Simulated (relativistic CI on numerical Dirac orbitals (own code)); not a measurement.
# Calculated levels, Sg⁶⁵⁺

Calculated at this level of theory: Dirac-Coulomb-Breit CI, KLI orbitals optimised for each configuration, model QED, unscaled Slater integrals (own radial code, finite nucleus).

Configurations in the expansion (outside the closed core [Ar] 3d10): 4s²4p⁶4d⁵, 4s²4p⁶4d⁴4f, 4s²4p⁵4d⁶, 4s²4p⁵4d⁵4f, 4s4p⁶4d⁶, 4s4p⁶4d⁵4f, 4s²4p⁶4d³4f5s, 4s²4p⁶4d⁴5s, 4s²4p⁶4d⁴5p, 4s²4p⁶4d⁴5d, 4s²4p⁵4d⁵5s, 4s²4p⁶4d⁴5f, 4s²4p⁶4d³5s5p, 4s²4p⁶4d⁴5g, 4p⁶4d⁶4f, 4s4p⁶4d⁴4f5s, 4s²4p⁶4d⁴6s, 4p⁶4d⁷, 4p⁵4d⁸, 4p⁵4d⁷4f, 4s²4p⁶4d³5s², 4s²4p⁶4d²4f5s², 4s²4p⁵4d³4f5s², 4s4p⁶4d³4f5s². Double excitations out of closed p, d and f shells are left out; levels of such configurations are missing from the list, as are those of other unlisted configurations, and high levels can miss mixing partners. These lack a partner that the ground configuration has and come out too high: 4s²4p⁵4d⁵5s.

The lowest level is 4s²4p⁶4d⁵ ²D5/2, with 28 % of that term; Hund's rules for 4s²4p⁶4d⁵ give ⁶S with J = 5/2, of which the calculation keeps J, while another term leads.

```
No.  Configuration  Term     J   E (eV)   %  Next component (%)  jj configuration (%)
  1      4s²4p⁶4d⁵    ²D   5/2    0.000  28               21 ⁴P            4d5/2 (99)
  2      4s²4p⁶4d⁵    ⁶S   5/2  109.048  28               25 ⁴P  4d3/2^3 4d5/2^2 (99)
  3      4s²4p⁶4d⁵    ⁴G   7/2  116.524  29               26 ²F  4d3/2^3 4d5/2^2 (99)
  4      4s²4p⁶4d⁵    ²H  11/2  117.490  47               27 ⁴G  4d3/2^3 4d5/2^2 (99)
  5      4s²4p⁶4d⁵    ⁴D   3/2  118.175  37               25 ⁴P  4d3/2^3 4d5/2^2 (99)
  6      4s²4p⁶4d⁵    ²G   9/2  121.427  38               22 ⁴F  4d3/2^3 4d5/2^2 (99)
  7      4s²4p⁶4d⁵    ²D   5/2  124.619  42               22 ²F  4d3/2^3 4d5/2^2 (99)
  8      4s²4p⁶4d⁵    ²F   7/2  126.978  39               38 ²G  4d3/2^3 4d5/2^2 (99)
  9      4s²4p⁶4d⁵    ²S   1/2  128.262  37               30 ⁴P  4d3/2^3 4d5/2^2 (98)
 10      4s²4p⁶4d⁵    ²D   3/2  141.381  67               15 ⁴F  4d3/2^3 4d5/2^2 (98)
 11      4s²4p⁶4d⁵    ⁶S   5/2  224.815  40               25 ⁴G  4d3/2^2 4d5/2^3 (98)
 12      4s²4p⁶4d⁵    ⁴D   7/2  231.026  52               43 ⁴G  4d3/2^2 4d5/2^3 (99)
 13      4s²4p⁶4d⁵    ⁴G  11/2  231.288  51               48 ²I  4d3/2^2 4d5/2^3 (99)
 14      4s²4p⁶4d⁵    ⁴G   9/2  232.669  66               33 ²G  4d3/2^2 4d5/2^3 (99)
 15      4s²4p⁶4d⁵    ²I  13/2  234.959  99    1 4s²4p⁵4d⁵4f ²I  4d3/2^2 4d5/2^3 (99)
 16      4s²4p⁶4d⁵    ⁴D   1/2  236.289  79               19 ²S  4d3/2^2 4d5/2^3 (99)
 17      4s²4p⁶4d⁵    ²F   5/2  237.945  42               33 ⁴D  4d3/2^2 4d5/2^3 (99)
 18      4s²4p⁶4d⁵    ⁴P   3/2  238.109  54               36 ⁴F  4d3/2^2 4d5/2^3 (99)
 19      4s²4p⁶4d⁵    ²H   9/2  242.133  52               47 ⁴F  4d3/2^2 4d5/2^3 (99)
 20      4s²4p⁶4d⁵    ²G   7/2  243.297  61               36 ²F  4d3/2^2 4d5/2^3 (99)
 21      4s²4p⁶4d⁵    ²D   3/2  244.592  80               19 ⁴D  4d3/2^2 4d5/2^3 (98)
 22      4s²4p⁶4d⁵    ⁴F   5/2  245.149  66               26 ²D  4d3/2^2 4d5/2^3 (99)
 23      4s²4p⁶4d⁵    ⁴P   1/2  249.792  52               45 ²P  4d3/2^2 4d5/2^3 (97)
 24      4s²4p⁶4d⁵    ²G   7/2  249.957  49               30 ²F  4d3/2^2 4d5/2^3 (99)
 25      4s²4p⁶4d⁵    ²G   9/2  255.515  81               10 ²H  4d3/2^2 4d5/2^3 (99)
 26      4s²4p⁶4d⁵    ²P   3/2  265.509  74               23 ²D  4d3/2^2 4d5/2^3 (99)
 27      4s²4p⁶4d⁵    ²D   5/2  269.355  83                9 ²F  4d3/2^2 4d5/2^3 (99)
 28      4d⁴(3P)4f   ⁴G°   5/2  339.952  29              25 ²F°    4d3/2^4 4f5/2 (99)
 29      4s²4p⁶4d⁵    ⁴P   5/2  349.190  32               24 ²F    4d3/2 4d5/2^4 (99)
 30      4s²4p⁶4d⁵    ²F   7/2  355.850  28               25 ⁴F    4d3/2 4d5/2^4 (99)
 31      4s²4p⁶4d⁵    ²H  11/2  356.903  52               26 ²I    4d3/2 4d5/2^4 (99)
 32      4s²4p⁶4d⁵    ⁴D   3/2  357.947  33               26 ²D    4d3/2 4d5/2^4 (99)
 33      4s²4p⁶4d⁵    ²G   9/2  361.271  46               21 ⁴F    4d3/2 4d5/2^4 (99)
 34      4s²4p⁶4d⁵    ²D   5/2  364.689  53               23 ²F    4d3/2 4d5/2^4 (99)
 35      4s²4p⁶4d⁵    ²G   7/2  366.851  46               38 ²F    4d3/2 4d5/2^4 (99)
 36      4s²4p⁶4d⁵    ²S   1/2  370.451  40               35 ²P    4d3/2 4d5/2^4 (98)
 37      4s²4p⁶4d⁵    ²D   3/2  383.054  73               14 ²P    4d3/2 4d5/2^4 (99)
 38      4d⁴(1S)4f   ²F°   7/2  384.952  17              16 ⁴F°    4d3/2^4 4f7/2 (87)
 39     4p⁵4d⁶(3F)   ⁴G°  11/2  408.852  44              26 ⁶F°  4p3/2^3 4d5/2^2 (98)
 40     4p⁵4d⁶(1D)   ²D°   5/2  414.015  31              22 ⁴P°  4p3/2^3 4d5/2^2 (97)
 41     4p⁵4d⁶(3F)   ⁴F°   9/2  416.919  39              25 ²G°  4p3/2^3 4d5/2^2 (98)
 42     4p⁵4d⁶(3P)   ⁴D°   7/2  418.749  32              22 ²F°  4p3/2^3 4d5/2^2 (85)
 43     4p⁵4d⁶(1D)   ²P°   1/2  423.682  42              21 ⁴D°  4p3/2^3 4d5/2^2 (97)
 44     4p⁵4d⁶(3F)   ²D°   5/2  431.283  18              14 ²F°  4p3/2^3 4d5/2^2 (62)
 45     4p⁵4d⁶(3F)   ⁴D°   7/2  431.319  28              25 ²F°  4p3/2^3 4d5/2^2 (87)
```

Energies count from the lowest computed level; ° marks odd parity. Percentages are summed over parent terms; the parents shown are those of the largest component, closed shells are left out there. Filled j subshells are mostly left out of the jj labels.

The mean weight of the leading LS term, summed over parents, in these 45 levels is 48 %, and that of the leading jj configuration (from the same eigenvectors) 97 %, so jj coupling describes them better and the LS labels are nominal.

At this charge energies of transitions that change n are usually good to better than 1 %, and those within a shell (Δn = 0) to a few per cent.

LS names give the leading component of a level, which can be under half, so a name can repeat, a term be missing and a line seem to break the LS rules.

Run time: the calculation behind this took 9.2 s (wall time) on one thread of AMD EPYC 9R14 (Zen 4). The host was shared with other jobs, which can slow a run.
